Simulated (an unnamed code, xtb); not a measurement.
One start relaxed at several levels (xtb for GFN2-xTB, else the unnamed code in def2-TZVP with def2 ECPs; the unnamed code runs unrestricted): InI2 (intended: SMILES [I][In][I]), bond In1-I2 stretched by 0.5 A.

```xyz
3

In    -0.2399     0.9934    -0.2582
I     -2.2241    -1.6783    -0.2314
I      2.4640     0.6849     0.4895
```
Charge 0, spin multiplicity 2.

Bonds are judged by distance (1.2 times the sum of covalent radii, 1.32 for bridging hydrogen, 1.5 where pieces are held stiffly; atoms across a flat four-ring of two O, N, S or halogen bridges, and doubly bridged s-block atoms, are not joined).

The multiplicity alone is fixed; the levels may sit in different spatial states.

```csv
level,first stationary point,lowering from it (kcal/mol),final structure,point group,I–In bonds (Å),lowest mode (cm⁻¹),"rough cost (core-s, shared machine)"
GFN2-xTB,minimum,0.0,same bonds,C2v,2.826,33,-
PBE,minimum,0.0,same bonds,C2v,2.756,36,100
B3LYP (VWN5),minimum,0.0,same bonds,C2v,2.767,37,200
```

Spin–orbit coupling is left out, which matters for heavy atoms.
GFN2-xTB: This xTB method has no spin polarisation; the multiplicity only sets the occupations.
PBE, B3LYP (VWN5): At the end point <S²> = 0.75.
